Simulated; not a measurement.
Results of a calculation; reference values are marked as such.
Task: The mean radii <r> (bohr) of the occupied orbitals of an atom or ion are listed with their occupations. Code: a radial shooting solver on a logarithmic mesh with Libxc functionals. Model: Dirac Kohn-Sham, BLYP, spin-unpolarised, spherical densities, finite nucleus; Fermi nuclear charge, rms radius of each element as measured or else 0.836 A^(1/3) + 0.57 fm.

| orbital | occ. | <r> |
|---|---|---|
| 1s1/2 | 2 | 0.01201 |
| 2s1/2 | 2 | 0.04948 |
| 2p1/2 | 2 | 0.03950 |
| 2p3/2 | 4 | 0.05089 |
| 3s1/2 | 2 | 0.1294 |
| 3p1/2 | 2 | 0.1208 |
| 3p3/2 | 4 | 0.1412 |
| 3d3/2 | 4 | 0.1211 |
| 3d5/2 | 6 | 0.1270 |
| 4s1/2 | 2 | 0.2792 |
| 4p1/2 | 2 | 0.2760 |
| 4p3/2 | 4 | 0.3148 |
| 4d3/2 | 4 | 0.3084 |
| 4d5/2 | 6 | 0.3195 |
| 4f5/2 | 6 | 0.3022 |
| 4f7/2 | 8 | 0.3075 |
| 5s1/2 | 2 | 0.5671 |
| 5p1/2 | 2 | 0.5837 |
| 5p3/2 | 4 | 0.6647 |
| 5d3/2 | 4 | 0.7252 |
| 5d5/2 | 6 | 0.7525 |
| 6s1/2 | 2 | 1.227 |
| 6p1/2 | 2 | 1.346 |
| 6p3/2 | 4 | 1.574 |
| 5f5/2 | 6 | 1.015 |
| 5f7/2 | 4 | 1.042 |

Name the element and its charge. Open shells, if any, fill j = l - 1/2 first.

Result: Z = 100, fermium, charge +4: Fm4+ in [Rn] 5f10. The 1s radius gives Z: for a bare nucleus <r> = (2 gamma + 1)/(2Z) with gamma = sqrt(1 - (Z/c)^2), 0.01184 bohr for Z = 100, and screening makes it slightly larger (0.01201 here). The occupations add up to 96, and the charge is Z minus that.

Timing: the run behind this took 0.25 s on one thread (processor not recorded).
